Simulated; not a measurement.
Ionisation ladder of niobium, from Nb I to Nb XXII. Each ion is in the ground configuration listed by NIST, and IE = E(next ion) - E(this ion). Method: scalar-relativistic Kohn-Sham, r2SCAN, spin-polarised, spherical densities, finite nucleus; open shells are filled with parallel spins first (spin-orbit coupling, left out, can overturn this in heavy ions); meta-GGA in the generalised Kohn-Sham scheme; Fermi nuclear charge, rms radius 4.324 fm; computed with a radial shooting solver on a logarithmic mesh with Libxc functionals.

species       configuration  E (hartree)  IE, Delta-SCF (eV)  -e(HOMO) (eV)     HOMO  <r> HOMO (bohr)  IE, NIST (eV)       kind  error (eV)
Nb I           [Kr] 4d4 5s1  -3820.26901               7.181          3.851    4d up             2.17          6.759       exp.      +0.422
Nb II              [Kr] 4d4  -3820.00512              14.953         10.192    4d up             2.01         14.320  semi-emp.      +0.633
Nb III             [Kr] 4d3  -3819.45559              25.505         19.992    4d up             1.83         25.040  semi-emp.      +0.465
Nb IV              [Kr] 4d2  -3818.51832              37.292         31.222    4d up             1.70          37.61       exp.      -0.319
Nb V               [Kr] 4d1  -3817.14785              49.970         43.518    4d up             1.60         50.573       exp.      -0.603
Nb VI                  [Kr]  -3815.31150              103.14         94.810       4p             1.23         102.07  semi-emp.        +1.1
Nb VII    [Ar] 3d10 4s2 4p5  -3811.52110              119.99         111.57  4p down             1.20          119.1       exp.        +0.9
Nb VIII   [Ar] 3d10 4s2 4p4  -3807.11144              136.75         128.45  4p down             1.17            136     theory        +0.7
Nb IX     [Ar] 3d10 4s2 4p3  -3802.08598              161.48         152.20    4p up             1.14            159  semi-emp.        +2.3
Nb X      [Ar] 3d10 4s2 4p2  -3796.15153              180.20         170.88    4p up             1.12            180     theory        +0.2
Nb XI     [Ar] 3d10 4s2 4p1  -3789.52942              198.68         189.56    4p up             1.10          200.3  semi-emp.        -1.6
Nb XII        [Ar] 3d10 4s2  -3782.22794              245.98         237.42       4s             1.02          246.1  semi-emp.        -0.1
Nb XIII       [Ar] 3d10 4s1  -3773.18831              269.25         260.53    4s up             1.01         268.59       exp.        +0.7
Nb XIV            [Ar] 3d10  -3763.29373              485.62         461.85       3d            0.421            483  semi-emp.        +3.1
Nb XV              [Ar] 3d9  -3745.44760              534.28         509.84  3d down            0.413            530     theory        +4.3
Nb XVI             [Ar] 3d8  -3725.81308              584.26         559.19  3d down            0.405            581     theory        +3.3
Nb XVII            [Ar] 3d7  -3704.34195              635.43         609.80  3d down            0.398            636     theory        -0.6
Nb XVIII           [Ar] 3d6  -3680.99015              687.63         661.53  3d down            0.391            688     theory        -0.4
Nb XIX             [Ar] 3d5  -3655.72023              762.86         734.88    3d up            0.380            758     theory        +4.9
Nb XX              [Ar] 3d4  -3627.68551              819.97         791.37    3d up            0.374            816     theory        +4.0
Nb XXI             [Ar] 3d3  -3597.55231              878.25         849.09    3d up            0.368            877     theory        +1.2
Nb XXII            [Ar] 3d2  -3565.27737              937.61         907.94    3d up            0.362            940     theory        -2.4

Reference values: NIST Atomic Spectra Database (exp. = measured, semi-emp. = semi-empirical, theory = theoretical value adopted there). Errors are taken from the NIST values before rounding. The ionisation energy per charge of the ion left behind rises most, in proportion, at Nb VI ([Kr]), from 9.994 to 17.190 eV. Against the entries that are not theoretical the mean signed error is +1.1 % and the largest +6.2 %. Open shells are spherical and high-spin; term and fine-structure splittings are not resolved.

Cost: 23 timed runs behind this took 0.12 to 0.32 s of wall time each (median 0.19 s), on one thread (processor not recorded).
